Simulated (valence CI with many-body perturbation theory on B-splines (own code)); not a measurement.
# E1 transitions of Lv82+

Level of theory: configuration interaction combined with many-body perturbation theory (CI+MBPT): six valence electrons over a frozen Dirac-Fock core [Ar] 3d10, a basis of 9 s, 9 p, 8 d, 6 f, 3 g, 1 h functions for each j, with the one-electron correlation potential Σ1, the two-electron term Σ2, the three-electron term Σ3, Breit, model QED; selected CI, second order for the rest, scaled by the run's own slope (own B-spline code, finite nucleus).

No measured spectrum was set against this ion. As an estimate, large intervals hold to a few tenths of a per cent, small ones and those within an open d or f shell to about a per cent. Among the levels kept, up to 750 cm⁻¹ of a level comes from second order outside the variational space, and about a tenth of that is noise between levels of different J, which matters for small intervals. The start configuration was taken from a lighter ion of the sequence.

Lines 1 to 50 of 168 in falling wavelength, among levels below 1318.1 eV, chosen from the strongest by gf and those to the six lowest levels. Wavelengths and rates use the calculated energies. Electric multipoles are in the length gauge with retardation, E1 and E2 with the static RPA response of the core. Weak lines are less certain than strong ones. Lines between different terms over intervals too small for the method are left out, as are lines whose strength nearly cancels. The highest levels of a list are the least certain.

Levels are named by their leading jj configuration (3d3/2^4 stands for four electrons in 3d with j = 3/2), which in mixed levels can hold well under half, so a name can repeat and another be missing.

| λ vac (Å) | Upper | Lower | A (s⁻¹) | log gf | Branch % |
| --- | --- | --- | --- | --- | --- |
| 148.4 | (4s^2 4p1/2^2 4d3/2^2) J=2 | (4s^2 4p1/2^2 4p3/2 4d5/2) J=1 | 4.07e+06 | -4.17 | 0.0 |
| 135.9 | (4s^2 4p1/2^2 4d3/2^2) J=2 | (4s^2 4p1/2^2 4p3/2 4d5/2) J=3 | 4.25e+06 | -4.23 | 0.0 |
| 113.5 | (4s^2 4p1/2^2 4d3/2^2) J=2 | (4s^2 4p1/2^2 4p3/2 4d5/2) J=2 | 4.52e+05 | -5.36 | 0.0 |
| 112.2 | (4s^2 4p1/2^2 4d3/2 4f5/2) J=4 | (4s^2 4p1/2^2 4d5/2^2) J=4 | 1.29e+06 | -4.66 | 0.0 |
| 102.2 | (4s^2 4p1/2^2 4d3/2 4f5/2) J=1 | (4s^2 4p1/2^2 4d5/2^2) J=0 | 9.58e+05 | -5.35 | 0.0 |
| 98.09 | (4s^2 4p1/2^2 4d3/2 4f5/2) J=3 | (4s^2 4p1/2^2 4d5/2^2) J=2 | 3.60e+06 | -4.44 | 0.0 |
| 94.36 | (4s^2 4p1/2^2 4d3/2 4f5/2) J=3 | (4s^2 4p1/2^2 4d5/2^2) J=4 | 1.46e+07 | -3.87 | 0.0 |
| 90.07 | (4s^2 4p1/2^2 4d3/2 4f5/2) J=1 | (4s^2 4p1/2^2 4d5/2^2) J=2 | 8.24e+06 | -4.52 | 0.0 |
| 65.73 | (4s^2 4p1/2^2 4d3/2 4f7/2) J=4 | (4s^2 4p1/2^2 4d5/2^2) J=4 | 3.46e+07 | -3.70 | 0.0 |
| 65.41 | (4s^2 4p1/2^2 4d3/2 4f7/2) J=3 | (4s^2 4p1/2^2 4d5/2^2) J=2 | 1.64e+07 | -4.13 | 0.0 |
| 63.73 | (4s^2 4p1/2^2 4d3/2 4f7/2) J=3 | (4s^2 4p1/2^2 4d5/2^2) J=4 | 9.36e+07 | -3.40 | 0.0 |
| 62.99 | (4s^2 4p1/2^2 4d3/2 4f7/2) J=2 | (4s^2 4p1/2^2 4d5/2^2) J=2 | 3.01e+07 | -4.05 | 0.0 |
| 62.57 | (4s^2 4p1/2^2 4d3/2 4f7/2) J=5 | (4s^2 4p1/2^2 4d5/2^2) J=4 | 6.44e+06 | -4.38 | 0.0 |
| 53.90 | (4s^2 4p1/2^2 4d3/2 4f5/2) J=2 | (4s^2 4p1/2^2 4p3/2 4f7/2) J=2 | 4.82e+07 | -3.98 | 0.0 |
| 52.62 | (4s^2 4p1/2^2 4d3/2 4f5/2) J=4 | (4s^2 4p1/2^2 4p3/2 4f7/2) J=4 | 8.43e+07 | -3.50 | 0.1 |
| 52.17 | (4s^2 4p1/2^2 4d3/2 4f5/2) J=4 | (4s^2 4p1/2^2 4p3/2 4f7/2) J=3 | 2.20e+07 | -4.09 | 0.0 |
| 52.04 | (4s^2 4p1/2^2 4d3/2 4f5/2) J=4 | (4s^2 4p1/2^2 4p3/2 4f7/2) J=5 | 5.09e+06 | -4.73 | 0.0 |
| 50.87 | (4s^2 4p1/2^2 4d3/2 4f5/2) J=3 | (4s^2 4p1/2^2 4p3/2 4f7/2) J=2 | 4.58e+07 | -3.91 | 0.0 |
| 48.63 | (4s^2 4p1/2^2 4d3/2 4f5/2) J=1 | (4s^2 4p1/2^2 4p3/2 4f7/2) J=2 | 1.17e+07 | -4.90 | 0.0 |
| 48.34 | (4s^2 4p1/2^2 4d3/2 4f5/2) J=3 | (4s^2 4p1/2^2 4p3/2 4f7/2) J=4 | 9.40e+08 | -2.64 | 0.0 |
| 47.96 | (4s^2 4p1/2^2 4d3/2 4f5/2) J=3 | (4s^2 4p1/2^2 4p3/2 4f7/2) J=3 | 1.98e+08 | -3.32 | 0.0 |
| 42.86 | (4s^2 4p1/2^2 4d3/2 4f5/2) J=4 | (4s^2 4p1/2^2 4p3/2 4f5/2) J=4 | 1.48e+10 | -1.44 | 12.3 |
| 41.40 | (4s^2 4p1/2^2 4d3/2 4d5/2) J=3 | (4s^2 4p1/2^2 4p3/2 4d5/2) J=3 | 9.40e+09 | -1.77 | 0.6 |
| 41.33 | (4s^2 4p1/2^2 4d3/2 4d5/2) J=2 | (4s^2 4p1/2^2 4p3/2 4d5/2) J=1 | 1.73e+10 | -1.65 | 0.8 |
| 41.08 | (4s^2 4p1/2^2 4d3/2 4d5/2) J=4 | (4s^2 4p1/2^2 4p3/2 4d5/2) J=3 | 6.58e+09 | -1.82 | 1.2 |
| 40.51 | (4s^2 4p1/2^2 4d3/2 4f5/2) J=2 | (4s^2 4p1/2^2 4p3/2 4f5/2) J=1 | 3.58e+10 | -1.36 | 2.4 |
| 40.50 | (4s^2 4p1/2^2 4d3/2 4d5/2) J=1 | (4s^2 4p1/2^2 4p3/2 4d5/2) J=1 | 1.99e+10 | -1.83 | 0.7 |
| 40.46 | (4s^2 4p1/2^2 4p3/2 4d3/2) J=1 | (4s^2 4p1/2^2 4p3/2^2) J=0 | 4.26e+10 | -1.50 | 30.4 |
| 40.41 | (4s^2 4p1/2^2 4d3/2 4f7/2) J=3 | (4s^2 4p1/2^2 4p3/2 4f7/2) J=2 | 5.01e+10 | -1.07 | 5.3 |
| 40.35 | (4s^2 4p1/2^2 4d3/2 4f5/2) J=4 | (4s^2 4p1/2^2 4p3/2 4f5/2) J=3 | 1.41e+10 | -1.51 | 11.7 |
| 40.29 | (4s^2 4p1/2^2 4d3/2 4d5/2) J=2 | (4s^2 4p1/2^2 4p3/2 4d5/2) J=3 | 3.06e+10 | -1.43 | 1.3 |
| 40.13 | (4s^2 4p1/2^2 4d3/2 4f5/2) J=2 | (4s^2 4p1/2^2 4p3/2 4f5/2) J=2 | 2.04e+07 | -4.61 | 0.0 |
| 39.97 | (4s^2 4p1/2^2 4d3/2 4f5/2) J=3 | (4s^2 4p1/2^2 4p3/2 4f5/2) J=4 | 2.87e+10 | -1.32 | 0.8 |
| 39.52 | (4s^2 4p1/2^2 4d3/2 4f7/2) J=4 | (4s^2 4p1/2^2 4p3/2 4f7/2) J=4 | 2.32e+10 | -1.31 | 2.6 |
| 39.52 | (4s^2 4p1/2^2 4d3/2^2) J=2 | (4s^2 4p1/2^2 4p3/2 4d3/2) J=3 | 4.57e+10 | -1.27 | 27.7 |
| 39.49 | (4s^2 4p1/2^2 4d3/2^2) J=2 | (4s^2 4p1/2^2 4p3/2 4d3/2) J=1 | 5.47e+10 | -1.19 | 33.2 |
| 39.47 | (4s^2 4p1/2^2 4d3/2 4f7/2) J=2 | (4s^2 4p1/2^2 4p3/2 4f7/2) J=2 | 3.02e+10 | -1.45 | 3.0 |
| 39.43 | (4s^2 4p1/2^2 4d3/2 4f5/2) J=2 | (4s^2 4p1/2^2 4p3/2 4f5/2) J=3 | 3.03e+10 | -1.45 | 2.1 |
| 39.31 | (4s^2 4p1/2^2 4p3/2 4d3/2) J=2 | (4s^2 4p1/2^2 4p3/2^2) J=2 | 6.02e+10 | -1.16 | 100.0 |
| 39.27 | (4s^2 4p1/2^2 4d3/2 4f7/2) J=4 | (4s^2 4p1/2^2 4p3/2 4f7/2) J=3 | 4.80e+10 | -1.00 | 5.3 |
| 39.19 | (4s^2 4p1/2^2 4d3/2 4f7/2) J=4 | (4s^2 4p1/2^2 4p3/2 4f7/2) J=5 | 3.08e+10 | -1.20 | 3.4 |
| 39.04 | (4s^2 4p1/2^2 4d3/2 4d5/2) J=3 | (4s^2 4p1/2^2 4p3/2 4d5/2) J=2 | 3.74e+10 | -1.22 | 2.3 |
| 38.79 | (4s^2 4p1/2^2 4d3/2 4f7/2) J=3 | (4s^2 4p1/2^2 4p3/2 4f7/2) J=4 | 4.47e+10 | -1.15 | 4.8 |
| 38.55 | (4s^2 4p1/2^2 4d3/2 4f7/2) J=3 | (4s^2 4p1/2^2 4p3/2 4f7/2) J=3 | 2.35e+08 | -3.44 | 0.0 |
| 38.53 | (4s^2 4p1/2^2 4d3/2^2) J=2 | (4s^2 4p1/2^2 4p3/2 4d3/2) J=2 | 6.45e+10 | -1.14 | 39.1 |
| 38.42 | (4s^2 4p1/2^2 4d3/2 4f5/2) J=3 | (4s^2 4p1/2^2 4p3/2 4f5/2) J=2 | 4.87e+10 | -1.12 | 1.3 |
| 38.36 | (4s^2 4p1/2^2 4p3/2 4d3/2) J=1 | (4s^2 4p1/2^2 4p3/2^2) J=2 | 9.75e+10 | -1.19 | 69.6 |
| 38.35 | (4s^2 4p1/2^2 4d3/2 4f7/2) J=5 | (4s^2 4p1/2^2 4p3/2 4f7/2) J=4 | 4.30e+10 | -0.98 | 5.2 |
| 38.34 | (4s^2 4p1/2^2 4p3/2 4d3/2) J=3 | (4s^2 4p1/2^2 4p3/2^2) J=2 | 2.19e+10 | -1.47 | 100.0 |
| 38.23 | (4s^2 4p1/2^2 4p3/2 4f5/2) J=2 | (4s^2 4p1/2^2 4p3/2 4d5/2) J=1 | 1.11e+10 | -1.91 | 0.4 |

Timing: the run behind this took 10 min of wall time on one thread of Intel Xeon at 2.3 GHz. The host was shared, so the time is rough.
